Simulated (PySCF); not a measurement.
Species: metadifluorobenzene, C6H4F2.
SMILES: `Fc1cccc(F)c1`

A linear-response calculation (PySCF, def2-SVPD basis, gas phase, vertical, core orbitals frozen in the response) gave these numbers; the functional is withheld.

Orbital energies (eV): HOMO-3 -10.51, HOMO-2 -10.50, HOMO-1 -7.78, HOMO -7.41, LUMO -0.74, LUMO+1 -0.40, LUMO+2 0.97.

```
state  E (eV)       f  main configurations (H = HOMO, L = LUMO)
   S1    5.41   0.013                  H→L (68%), H-1→L+1 (31%)
   S2    6.20  0.0001                  H→L+1 (50%), H-1→L (49%)
   S3    7.06   0.533                  H-1→L (49%), H→L+1 (47%)
   S4    7.17   0.563                  H-1→L+1 (66%), H→L (30%)
   S5    7.20  0.0002                               H→L+2 (99%)
   S6    7.39  0.0000                               H→L+3 (95%)
```

Triplets, Tamm–Dancoff:

| state | E (eV) | λ (nm) | main configurations (H = HOMO, L = LUMO) |
| --- | --- | --- | --- |
| T1 | 4.11 | 302.0 | H→L+1 (48%), H-1→L (48%) |
| T2 | 4.56 | 272.2 | H→L (93%) |
| T3 | 4.77 | 259.7 | H-1→L (50%), H→L+1 (50%) |
| T4 | 5.35 | 231.7 | H-1→L+1 (93%) |

Vertical ionisation energy by ΔSCF with the same functional: 9.40 eV. Mean static polarisability: 67.7 au.

Question: Name the functional.
A. CAM-B3LYP
B. PBE0
C. PBE
D. HF

Answer: B. PBE0 is a global hybrid with 25% exact exchange. In this run −ε(HOMO) = 7.41 eV differs from the ΔSCF value by -1.98 eV, and S1 differs from the orbital gap of 6.67 eV by -1.26 eV. The ratio −ε(HOMO)/IP is 0.79. Small neutral molecules mostly give 0.7 to 0.83 with PBE0, 0.5 to 0.7 with PBE, 0.85 to 0.93 with CAM-B3LYP; Hartree–Fock can't fall below 1, since the ion's relaxation only lowers the ΔSCF value.

Theory: PySCF, TDDFT PBE0/def2-SVPD, vertical, gas phase, core orbitals frozen in the response. Geometry: PBE0-D3(BJ)/def2-SVP; no solvent, vibrations or thermal averaging.

The run took 78 s of wall time on an Arm Neoverse V2 with one thread, no GPU, on a shared host.
